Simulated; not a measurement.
Reactions of `[SeH][SiH]1BS1`.

Computed with an electronic-structure code on PBE0-D4/def2-TZVP structures; ΔE is electronic, products minus reactants. CCSD(T)/CBS adds triple-zeta CCSD(T) − MP2 to the extrapolated MP2 energy (def2 sets, frozen cores). This one scheme is used for every species. def2 core potentials past Kr. For Ge, In, Se outer-core shells are correlated without core-valence functions, which leaves a few kJ/mol of doubt a bond. Scalar relativity is left out up to krypton. Each species was taken in one conformer, which may not be the lowest.

```json
{"reaction": "`[SeH][SiH]1BS1` + `CC[SiH2]C` → `CC[SiH2][SeH]` + `C[SiH]1BS1`", "MP2/CBS(def2) (kJ/mol)": "-4", "HF/CBS(def2) (kJ/mol)": "-7", "CCSD(T)/CBS(def2) (kJ/mol)": "-4"}
{"reaction": "`[SeH][SiH]1BS1` + `[Cl][InH][Cl]` → `[Cl][In]([Cl])[SeH]` + `B1[SiH2]S1`", "MP2/CBS(def2) (kJ/mol)": "-42", "HF/CBS(def2) (kJ/mol)": "-49", "CCSD(T)/CBS(def2) (kJ/mol)": "-41"}
{"reaction": "`[SeH][SiH]1BS1` + `C=CF` → `C=C(F)[SeH]` + `B1[SiH2]S1`", "MP2/CBS(def2) (kJ/mol)": "117", "HF/CBS(def2) (kJ/mol)": "116", "CCSD(T)/CBS(def2) (kJ/mol)": "114"}
{"reaction": "`[SeH][SiH]1BS1` + `N=C[SiH3]` → `N=C[SiH2][SeH]` + `B1[SiH2]S1`", "MP2/CBS(def2) (kJ/mol)": "1", "HF/CBS(def2) (kJ/mol)": "-3", "CCSD(T)/CBS(def2) (kJ/mol)": "0"}
{"reaction": "`[SeH][SiH]1BS1` + `C=CN=C` → `C=C/N=C\\[SeH]` + `B1[SiH2]S1`", "MP2/CBS(def2) (kJ/mol)": "92", "HF/CBS(def2) (kJ/mol)": "107", "CCSD(T)/CBS(def2) (kJ/mol)": "94"}
{"reaction": "`[SeH][SiH]1BS1` + `C[SiH](O)[SiH3]` → `O[SiH]([SiH3])[SeH]` + `C[SiH]1BS1`", "MP2/CBS(def2) (kJ/mol)": "-8", "HF/CBS(def2) (kJ/mol)": "-6", "CCSD(T)/CBS(def2) (kJ/mol)": "-7"}
{"reaction": "`[SeH][SiH]1BS1` + `[F][AlH2]` → `[F][AlH][SeH]` + `B1[SiH2]S1`", "MP2/CBS(def2) (kJ/mol)": "-55", "HF/CBS(def2) (kJ/mol)": "-66", "CCSD(T)/CBS(def2) (kJ/mol)": "-58"}
{"reaction": "`[SeH][SiH]1BS1` + `[CH3][GeH]([Cl])[Cl]` → `[Cl][GeH]([Cl])[SeH]` + `C[SiH]1BS1`", "MP2/CBS(def2) (kJ/mol)": "13", "HF/CBS(def2) (kJ/mol)": "6", "CCSD(T)/CBS(def2) (kJ/mol)": "12"}
{"reaction": "`[SeH][SiH]1BS1` + `[CH3][In]([F])[F]` → `C[SiH]1BS1` + `[F][In]([F])[SeH]`", "MP2/CBS(def2) (kJ/mol)": "-37", "HF/CBS(def2) (kJ/mol)": "-60", "CCSD(T)/CBS(def2) (kJ/mol)": "-41"}
```

Largest T1 diagnostic: 0.017, for `B1[SiH2]S1`.

Wall-clock times of runs on species here (4 to 14 atoms): PBE0-D4/def2-TZVP relaxation (21 runs), 1.4 to 45 s each; PBE0-D4/def2-TZVP vibrational analysis (17 runs), 3 s to 2.4 min each. They ran on 2 to 4 threads of various AMD EPYC, Arm Neoverse and Intel Xeon processors (where recorded). Some hosts were shared with other jobs. The program was a development build.
